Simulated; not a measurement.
Results of a calculation; reference values are marked as such.
Q: Valence configurations of Bh3+ (all share [Rn]). Level of theory: scalar-relativistic Kohn-Sham, r2SCAN, spin-polarised, spherical densities, finite nucleus; open shells are filled with parallel spins first (spin-orbit coupling, left out, can overturn this in heavy ions); meta-GGA in the generalised Kohn-Sham scheme; Fermi nuclear charge, rms radius 5.97 fm (estimated from 0.836 A^(1/3) + 0.57 fm) (a radial shooting solver on a logarithmic mesh with Libxc functionals). Order these by energy: 5f14 6d3.5 7p0.5; 5f14 6d4; 5f13 6d5; 5f13 6d4 7s1; 5f14 6d3 7p1; 5f13 6d3 7s2; 5f13 6d4 7p1; 5f11 6d4 7s2 7p1; 5f14 6d2 7s2; 5f11 6d5 7s2.

A: From the lowest, in eV above it: 5f14 6d4 0.000; 5f14 6d2 7s2 3.628; 5f14 6d3.5 7p0.5 5.904; 5f14 6d3 7p1 11.948; 5f13 6d5 34.746; 5f13 6d4 7s1 35.936; 5f13 6d3 7s2 40.997; 5f13 6d4 7p1 48.232; 5f11 6d5 7s2 126.23; 5f11 6d4 7s2 7p1 144.34. NIST lists [Rn] 5f14 6d4 as the ground configuration; this level of theory agrees among the configurations tried. The energies are those of spherical high-spin densities, not of single terms.

Run times: 10 timed runs behind this took 0.29 to 0.34 s of wall time each (median 0.31 s), on one thread (processor not recorded).
